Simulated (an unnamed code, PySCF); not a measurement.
Gas-phase reaction 2 R1 → P1 + P2, each structure at its B3LYP-D3(BJ)/def2-SVP stationary point, reached from a drawn start (curvature not checked).
R1, B3H6N3 (SMILES B1NBNBN1) (charge 0, multiplicity 1):
```xyz
12

B      1.449     0.000     0.000
H      2.656     0.000     0.000
N      0.705     1.220     0.000
H      1.211     2.098     0.000
B     -0.724     1.255     0.000
H     -1.328     2.300     0.000
N     -1.409     0.000     0.000
H     -2.422     0.000     0.000
B     -0.724    -1.255     0.000
H     -1.328    -2.300     0.000
N      0.705    -1.220     0.000
H      1.211    -2.098     0.000
```
P1: B6H10N6 (SMILES B1NBN(B2NBNBN2)BN1), charge 0, multiplicity 1.
P2: H2 (SMILES [H][H]), charge 0, multiplicity 1.

P less R. No zero-point or thermal terms. One arrangement of each flexible species, with no search for the lowest.

Correlated levels freeze the cores. CBS: X⁻³ extrapolation of the correlation energy, Hartree–Fock from the larger set.

The values were computed with the unnamed code (Gaussian orbitals); PySCF for the D3/D4 terms. All values are computed, each at the level named.

The comparison value is -9.54 kcal/mol (MP2/CBS(cc-pVTZ, cc-pVQZ) + ΔCCSD(T)/cc-pVDZ). It is a level with limits of its own, not the exact answer.

**Question.** Order these levels by how close they come to the comparison value for the reaction energy, closest first: r2SCAN-D3(BJ)/def2-TZVPP, PBE0-D4/def2-TZVPP, PBE/def2-TZVPP, B3LYP/def2-TZVPP, SVWN5/def2-TZVPP. Give each level's value less the comparison value.

**Answer.** r2SCAN-D3(BJ)/def2-TZVPP (0.04 kcal/mol), PBE0-D4/def2-TZVPP (0.57 kcal/mol), SVWN5/def2-TZVPP (-1.17 kcal/mol), PBE/def2-TZVPP (3.65 kcal/mol), B3LYP/def2-TZVPP (5.11 kcal/mol)

The unnamed code is a quantum-chemistry and plane-wave program.
